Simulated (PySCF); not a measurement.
C2F6S.
Numbering: `[F:1][C:2]([F:3])([F:4])[S:5][C:6]([F:7])([F:8])[F:9]`

Cartesian coordinates in Å at the PBE0-D3(BJ)/def2-SVP level; atoms count from 1:
```xyz
9
C2F6S angstrom
F      1.5033    0.4723   -1.2989
C      1.3004   -0.4907   -0.4134
F      2.4293   -0.7241    0.2389
F      0.9596   -1.5853   -1.0736
S      0.0708   -0.0241    0.8539
C     -1.2957    0.4873   -0.2436
F     -1.0253    1.6006   -0.9039
F     -1.6064   -0.4455   -1.1303
F     -2.3407    0.7022    0.5417
```

Method used: delta-SCF UKS SCAN, pcX-2 on the ionised atom, pcseg-1 elsewhere, spin-free X2C (PySCF). Binding energies are ΔSCF values: E(core-ionised, relaxed orbitals) − E(ground state) at a fixed geometry, referred to the vacuum level.

One binding energy is withheld.

| atom(s) | bonded to | level | binding energy (eV) |
| --- | --- | --- | --- |
| C2/C6 | 3 F and S | C 1s | 299.43 |
| F1 (×6) | C | F 1s | ? |
| S5 | 2 C | S 1s | 2479.02 |

**Question.** Fill in F 1s for F1 (×6).

**Answer.** 694.77 eV (fluorine of a CF3 group).

**Question.** Which photon energy gives electrons from C 1s of C2/C6 a kinetic energy of 100 eV, and what is their de Broglie wavelength?

**Answer.** hν = 299.43 + 100 = 399.43 eV, recoil neglected; λ = 12.264 Å/√(E/eV) = 1.23 Å.

One atom of each set of topologically equivalent atoms was ionised and stands for the set; in this conformer not all members are related by symmetry, and their own values weren't computed. Not every level is listed. Isolated species at its PBE0-D3(BJ)/def2-SVP geometry, gas phase.

The PySCF run behind this (9 atoms in its input) took 22 s of wall time on one thread of Arm Neoverse V1, with a peak memory of 0.58 GiB. The host was shared with other jobs, which can slow a run.
